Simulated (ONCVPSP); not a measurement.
PBEsol ONCV dataset for Ta, scalar-relativistic all-electron reference.

| Property | Result |
| --- | --- |
| Element | tantalum (Ta) |
| Generator | ONCVPSP 4.0.1 |
| Type | optimised norm-conserving Vanderbilt (ONCV) |
| Functional | PBEsol |
| Relativity | scalar-relativistic |
| Frozen core | [Kr] 4d10 4f14 5s2 |
| Valence charge | 11 |
| Reference configuration | 5p6 5d3 6s1.75 6p0.25 |
| Partial waves | 6s: rc 2.95 bohr, ncon 4, nbas 8, qcut 2.3 1/bohr, 2 projectors, debl 1.7 Ha; 5p+6p: rc 2.45 bohr, ncon 4, nbas 7, qcut 4.3 1/bohr, 2 projectors; 5d: rc 2.60 bohr, ncon 3, nbas 7, qcut 5.6 1/bohr, 2 projectors, debl 2.2 Ha |
| Local potential | polynomial inside 2.35 bohr (lpopt 5, dvloc0 0 Ha) |
| Core correction | none |

All-electron outer shells of the reference configuration (PBEsol, scalar-relativistic, ld1.x):

```csv
shell,level (eV),outermost node (bohr),outermost maximum (bohr)
5s,-73.43,0.54,0.98
5p,-39.82,0.58,1.13
4f,-25.13,–,0.44
6s,-5.73,1.32,2.74
5d,-3.96,0.65,1.58
6p,-1.57,1.59,3.85
```

What the tests gave:

- Cutoffs needed: 11 Ha and 21 Ha (the cutoffs (Ha) at which the residual kinetic energy of the hardest occupied pseudo-wave falls to 1 and 0.1 mHa per electron)
- Ghost test: no bound ghost flagged; GHOST(+) flagged for s at 35.4 eV
- Configuration tests: 1 of 4 tests not solved or not reliable

Generation and tests took about 4.4 s on one core of a shared server CPU.
